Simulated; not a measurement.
`C[SiH2][NH][ZnH]` + dimethylamine → `C[N](C)[ZnH]` + `C[SiH2]N` at 500 K and 1 bar (ligand exchange at a Zn–N bond).

Computed with an electronic-structure code on PBE0-D4/def2-TZVP structures; ΔE is electronic, products minus reactants. CBS: MP2 limit from def2 TZ/QZ plus the TZ coupled-cluster correction, frozen cores. Scalar relativity is left out up to krypton. Each species was taken in one conformer, which may not be the lowest.

| species | CCSD(T)/CBS energy (Eh) | H − E (kJ/mol) | S (J/(mol·K)) |
| --- | --- | --- | --- |
| `C[SiH2][NH][ZnH]` | -2164.46335 | 247.7 | 425.8 |
| `CNC` | -135.00321 | 273.8 | 313.8 |
| `C[N](C)[ZnH]` | -1913.37223 | 271.6 | 381.1 |
| `C[SiH2]N` | -386.08232 | 247.9 | 360.4 |

H − E and S are ideal-gas, rigid-rotor, harmonic terms from PBE0-D4/def2-TZVP, for one conformer and one mirror image of each species. 1 Eh = 2625.50 kJ/mol, R = 8.31446 J/(mol·K).

**Question.** By hand: ΔE, ΔH, ΔS and ΔG.

**Answer.** ΔE = (-1913.37223) + (-386.08232) − (-2164.46335) − (-135.00321) = 0.01201 Eh = 31.5 kJ/mol. Δ(H − E) = 271.6 + 247.9 − 247.7 − 273.8 = -2.0, so ΔH = 29.5 kJ/mol. ΔS = 381.1 + 360.4 − 425.8 − 313.8 = 1.9 J/(mol·K). ΔG = 29.5 − 500 × (1.9)/1000 = 28.6 kJ/mol.

**Question.** By hand: the equilibrium constant, and the temperature at which ΔG would vanish if ΔH and ΔS stayed fixed.

**Answer.** log₁₀ K = −ΔG/(RT ln 10) = -3.0. ΔG = 0 at ΔH/ΔS = 15526 K, far beyond where these terms or the molecules hold.

The number of gas molecules stays the same, so ΔS is small and ΔH decides. A doubt of 5 kJ/mol in ΔE shifts log₁₀ K by 0.5 here. Other conformers and mirror images would add mixing entropy, several J/(mol·K) or more a flexible species. Modes under 60 cm⁻¹, often nearly free rotors, make the harmonic entropy too high. These are equilibria of isolated gas molecules and say nothing of rates. Largest T1 diagnostic: 0.015 (customary marks: 0.02 for closed shells, 0.045 for open ones).

Wall-clock times of runs on species here (10 to 11 atoms): PBE0-D4/def2-TZVP relaxation (4 runs), 12 to 52 s each; PBE0-D4/def2-TZVP vibrational analysis (4 runs), 67 s to 2.6 min each. They ran on 2 to 4 threads of Arm Neoverse V2 or Intel Xeon Platinum 8488C (where recorded). Some hosts were shared with other jobs. The program was a development build.
